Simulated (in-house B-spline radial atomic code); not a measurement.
Successive ionisation energies of darmstadtium; each step leads to the configuration of the next row (after the last: [He] 2s2 2p3). NIST's values go from ground level to ground level; the uncertainty of those that are theory runs from under 0.1 % in few-electron ions to several per cent in heavy many-electron ones. Computed with an all-electron radial atomic-structure program (B-spline basis): non-relativistic Hartree-Fock, average of the configuration, point nuclei.

This level leaves out relativity, spin-orbit splitting included, which matters for heavy ions.

```
   ion  configuration  ionisation energy (eV)  tabulated value (eV)    tabulated kind  computed minus tabulated (eV)  highest orbital  largest mean radius (bohr)
 Ds97+   [Ne] 3s2 3p1                 15225.9                 18600  tabulated theory                          -3374               3p                     0.13031
 Ds98+       [Ne] 3s2                       ?                     ?  tabulated theory                              ?                ?                           ?
 Ds99+       [Ne] 3s1                 15776.3                 19400  tabulated theory                          -3624               3s                     0.12966
Ds100+   [He] 2s2 2p6                 36377.0                 37400  tabulated theory                          -1023               2p                    0.056225
Ds101+   [He] 2s2 2p5                       ?                     ?  tabulated theory                              ?                ?                           ?
Ds102+   [He] 2s2 2p4                 37376.5                 38500  tabulated theory                          -1123               2p                    0.055917
```

Question: Fill in the row of Ds98+.

Answer: ionisation energy (eV): 15588.5; tabulated value (eV): 19100; computed minus tabulated (eV): -3511; highest orbital: 3s; largest mean radius (bohr): 0.13.

Question: Fill in the row of Ds101+.

Answer: ionisation energy (eV): 36875.4; tabulated value (eV): 37900; computed minus tabulated (eV): -1025; highest orbital: 2p; largest mean radius (bohr): 0.056071.

Question: Where is the largest jump?

Answer: From Ds99+ to Ds100+, by a factor of 2.31 (15776 to 36377 eV); the highest orbital goes from 3s to 2p.

Run times: 7 timed runs behind this took 0.02 to 0.04 s of wall time each (median 0.04 s), on one thread (processor not recorded).
